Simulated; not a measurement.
Re, 75 electrons, occupied as [Kr] 4d10 4f14 5s2 5p5 5d5 6s2 6p1 (not the ground configuration).

Calculated with a radial shooting solver on a logarithmic mesh with Libxc functionals: scalar-relativistic Kohn-Sham, PBE, spin-polarised, spherical densities, finite nucleus; open shells are filled with parallel spins first (spin-orbit coupling, left out, can overturn this in heavy ions); Fermi nuclear charge, rms radius 5.3698 fm.

Energy parts (hartree):
total: -16687.9065
kinetic: 18434.2764
electron-nucleus: -41287.2012
Hartree: 6495.2773
exchange-correlation: -330.2590

Orbitals (lengths in bohr, moments of r in powers of bohr; <r^-3> diverges for s and p1/2; r(90%) holds 90 % of the orbital's charge):
| orbital | occ. | eigenvalue (hartree) | r(90%) | <1/r> | <r^-3> | <r^2> |
|---|---|---|---|---|---|---|
| 1s up | 1 | -2632.856 | 0.0329 | 88.72 | - | 0.0004480 |
| 1s down | 1 | -2632.851 | 0.0329 | 88.72 | - | 0.0004480 |
| 2s up | 1 | -456.7206 | 0.118 | 20.76 | - | 0.006877 |
| 2s down | 1 | -456.7081 | 0.118 | 20.76 | - | 0.006877 |
| 2p up | 3 | -398.7068 | 0.111 | 18.75 | 20800 | 0.005708 |
| 2p down | 3 | -398.6951 | 0.111 | 18.75 | 20800 | 0.005708 |
| 3s up | 1 | -105.9218 | 0.289 | 7.691 | - | 0.04457 |
| 3s down | 1 | -105.9162 | 0.289 | 7.691 | - | 0.04457 |
| 3p up | 3 | -88.80700 | 0.296 | 7.086 | 4663 | 0.04539 |
| 3p down | 3 | -88.80055 | 0.296 | 7.086 | 4663 | 0.04539 |
| 3d up | 5 | -69.37821 | 0.278 | 6.690 | 595.4 | 0.03764 |
| 3d down | 5 | -69.36839 | 0.278 | 6.690 | 595.4 | 0.03764 |
| 4s up | 1 | -22.29804 | 0.632 | 3.274 | - | 0.2191 |
| 4s down | 1 | -22.28373 | 0.632 | 3.273 | - | 0.2191 |
| 4p up | 3 | -16.68243 | 0.681 | 2.971 | 1091 | 0.2497 |
| 4p down | 3 | -16.66851 | 0.680 | 2.971 | 1090 | 0.2496 |
| 4d up | 5 | -9.62948 | 0.749 | 2.647 | 119.6 | 0.2897 |
| 4d down | 5 | -9.61259 | 0.748 | 2.649 | 119.7 | 0.2890 |
| 5s up | 1 | -3.39592 | 1.48 | 1.296 | - | 1.198 |
| 5s down | 1 | -3.27015 | 1.47 | 1.310 | - | 1.179 |
| 5p up | 3 | -1.98388 | 1.74 | 1.098 | 165.6 | 1.618 |
| 5p down | 2 | -1.83388 | 1.73 | 1.110 | 170.6 | 1.602 |
| 4f up | 7 | -1.80323 | 0.957 | 2.161 | 20.92 | 0.4198 |
| 4f down | 7 | -1.77186 | 0.941 | 2.175 | 21.17 | 0.4087 |
| 5d up | 5 | -0.39450 | 2.69 | 0.7492 | 9.566 | 3.571 |
| 6s up | 1 | -0.31807 | 4.13 | 0.4537 | - | 8.972 |
| 5d down | 0 | -0.24375 | 2.92 | 0.7224 | 8.982 | 4.078 |
| 6s down | 1 | -0.23408 | 4.48 | 0.4215 | - | 10.33 |
| 6p up | 1 | -0.10309 | 6.11 | 0.3171 | 11.96 | 18.65 |
| 6p down | 0 | -0.05571 | 7.02 | 0.2788 | 8.220 | 24.14 |

The highest occupied level is 6p up at -2.805 eV. The configuration is held as typed, so some empty levels lie below it. The electron density at the nucleus is 1.649e+06 e/bohr^3 (large components only). The spin density at the nucleus is -5.69 e/bohr^3 (1s -1.64, 2s -1.66, 3s 0.91, 4s 2.87, 5s -27.67, 6s 21.50). Spin moment in Bohr magnetons: 7. The density falls to 0.001 e/bohr^3 at r = 4.91 bohr. Summed over all electrons, <r^2> = 77.66 bohr^2, which gives a Langevin (diamagnetic) susceptibility term of -61.5 x 10^-6 cm^3/mol.

The calculation behind this took 0.32 s of wall time on one thread (processor not recorded).
